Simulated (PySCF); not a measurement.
**Magnetisability: SMILES C=CC(=C)CCCC, C₈H₁₄**

Geometry:
```json
{"atom": "C1", "x (Å)": "2.316", "y (Å)": "1.368", "z (Å)": "1.056"}
{"atom": "C2", "x (Å)": "2.412", "y (Å)": "0.776", "z (Å)": "-0.128"}
{"atom": "C3", "x (Å)": "1.608", "y (Å)": "-0.337", "z (Å)": "-0.614"}
{"atom": "C4", "x (Å)": "1.840", "y (Å)": "-0.844", "z (Å)": "-1.825"}
{"atom": "C5", "x (Å)": "0.499", "y (Å)": "-0.878", "z (Å)": "0.246"}
{"atom": "C6", "x (Å)": "-0.747", "y (Å)": "0.009", "z (Å)": "0.160"}
{"atom": "C7", "x (Å)": "-1.890", "y (Å)": "-0.531", "z (Å)": "1.015"}
{"atom": "C8", "x (Å)": "-3.130", "y (Å)": "0.350", "z (Å)": "0.918"}
{"atom": "H9", "x (Å)": "1.601", "y (Å)": "1.070", "z (Å)": "1.805"}
{"atom": "H10", "x (Å)": "2.962", "y (Å)": "2.187", "z (Å)": "1.325"}
{"atom": "H11", "x (Å)": "3.161", "y (Å)": "1.127", "z (Å)": "-0.829"}
{"atom": "H12", "x (Å)": "2.613", "y (Å)": "-0.455", "z (Å)": "-2.467"}
{"atom": "H13", "x (Å)": "1.267", "y (Å)": "-1.667", "z (Å)": "-2.217"}
{"atom": "H14", "x (Å)": "0.239", "y (Å)": "-1.884", "z (Å)": "-0.088"}
{"atom": "H15", "x (Å)": "0.829", "y (Å)": "-0.945", "z (Å)": "1.284"}
{"atom": "H16", "x (Å)": "-0.499", "y (Å)": "1.023", "z (Å)": "0.482"}
{"atom": "H17", "x (Å)": "-1.069", "y (Å)": "0.066", "z (Å)": "-0.883"}
{"atom": "H18", "x (Å)": "-1.567", "y (Å)": "-0.590", "z (Å)": "2.057"}
{"atom": "H19", "x (Å)": "-2.138", "y (Å)": "-1.544", "z (Å)": "0.689"}
{"atom": "H20", "x (Å)": "-2.909", "y (Å)": "1.358", "z (Å)": "1.265"}
{"atom": "H21", "x (Å)": "-3.473", "y (Å)": "0.412", "z (Å)": "-0.113"}
{"atom": "H22", "x (Å)": "-3.936", "y (Å)": "-0.053", "z (Å)": "1.526"}
```

Method: GIAO PBE/pcSseg-1 magnetisability, rotational g tensor and spin-rotation constants, non-relativistic, gas phase in PySCF. Geometry: GFN2-xTB.

(1) What are the magnetisability and the molar susceptibility?

(2) Split it along the inertial axes a, b, c into diamagnetic and paramagnetic parts about the centre of mass, with the quadrupole moment.

(3) And the rotational g tensor?

Results:

(1) Isotropic -1340 × 10⁻³⁰ J/T², or -80.7 × 10⁻⁶ cm³/mol; principal values -1585, -1244, -1193 × 10⁻³⁰ J/T², anisotropy 369 × 10⁻³⁰ J/T² (root of half the summed squared differences of the principal values). The susceptibility is in cgs units.

(2) 
| axis | χ (10⁻⁶ cm³/mol) | diamagnetic (10⁻⁶ cm³/mol) | paramagnetic (10⁻⁶ cm³/mol) | summed x² of all electrons (Å²) | quadrupole Θ (D Å) |
| --- | --- | --- | --- | --- | --- |
| a | -80.3 | -500.5 | 420.3 | 289.3 | -0.20 |
| b | -74.2 | -1360.1 | 1285.9 | 86.7 | +3.38 |
| c | -87.7 | -1595.2 | 1507.6 | 31.3 | -3.18 |

Anisotropies 2χaa − χbb − χcc = +1.3 and 2χbb − χaa − χcc = +19.6 × 10⁻⁶ cm³/mol. Θ is traceless in Buckingham's convention.

(3) 
```
axis  rotational constant (GHz)        g  nuclear part  electronic part
   a                     3.3557  -0.0193        0.6432          -0.6625
   b                     1.0075  -0.0097        0.5990          -0.6087
   c                     0.8467  -0.0012        0.5984          -0.5997
```
Asymmetric top; isotopes 12C, 1H; no vibrational averaging.

Timing: the PySCF run behind this (22 atoms in its input) took 96 s of wall time on one thread of Arm Neoverse N1, with a peak memory of 0.72 GiB. The host was shared with other jobs.
